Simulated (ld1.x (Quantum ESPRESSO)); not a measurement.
## Pseudopotential generation for thorium (Th): PAW, PBE, scalar-relativistic.

* Element: thorium
* Generator: ld1.x (Quantum ESPRESSO) 7.5
* Type: PAW
* Functional: PBE
* Relativity: scalar-relativistic
* Frozen core: [Xe] 4f14 5d10 6s2
* Valence charge: 10
* Reference configuration: 5f0 6p6 6d1 7s0 7p0 (charge +3)
* Partial waves: 7s (bound, empty): rcut 2.05, rcutus 2.65 bohr; 7s channel at 0.05 Ry: rcut 2.05, rcutus 2.65 bohr; 6p (bound): rcut 2.75, rcutus 3.74 bohr; 7p (bound, empty): rcut 2.75, rcutus 3.74 bohr; 6d (bound): rcut 2.40, rcutus 2.95 bohr; 6d channel at 2.05 Ry: rcut 2.40, rcutus 2.95 bohr; 5f (bound, empty): rcut 1.50, rcutus 1.90 bohr; 5f channel at -0.75 Ry: rcut 1.50, rcutus 1.90 bohr
* Local potential: all-electron potential smoothed inside 1.50 bohr (lloc = -1)
* Core correction: Bessel-smoothed model core, default radius (core density twice the valence density)
* Augmentation charge: BESSEL, radius 1.20 bohr

Poles of the logarithmic derivatives, all-electron (AE) and pseudo (PS). s: poles at -1.0, 3.1 (AE) and -2.6, -1.0 (PS) Ry. p: poles at -3.3, 0.0, 4.4 (AE) and -3.3, -1.9, 0.0, 3.9 (PS) Ry. d: poles at -1.5, 1.6 (AE) and -1.5, 1.6, 3.7 (PS) Ry. f: poles at -1.9, 0.5, 4.0 (AE) and -1.9, 0.5, 4.0 (PS) Ry. Test radius 4.03 bohr.

- Ghost test: ghost state, extra bound levels that the all-electron valence spectrum of the same l lacks: p at -25.7 eV (s not tested); a true bound ghost makes a file unfit for plane-wave use (spherical-Bessel basis up to 400 Ry, 20 bohr box)
- Configuration tests: test run stopped at test 1 of 7 (negative rho)
- Lowest eigenvalue of the overlap operator: -0.05 (s channel); it is negative, so in a basis up to 400 Ry S is not positive definite and the file is unfit for use

Note: ghost state, extra bound levels that the all-electron valence spectrum of the same l lacks: p at -25.7 eV (s not tested). A true bound ghost makes a file unfit for plane-wave use. Its overlap operator is not positive definite in a basis up to 400 Ry (lowest eigenvalue s -0.05), so the file is unfit for use: the generalised eigenproblem breaks down once the basis is large enough, and its test numbers describe a broken file.

Cost: the run behind this took 2.4 s on one thread (processor not recorded).
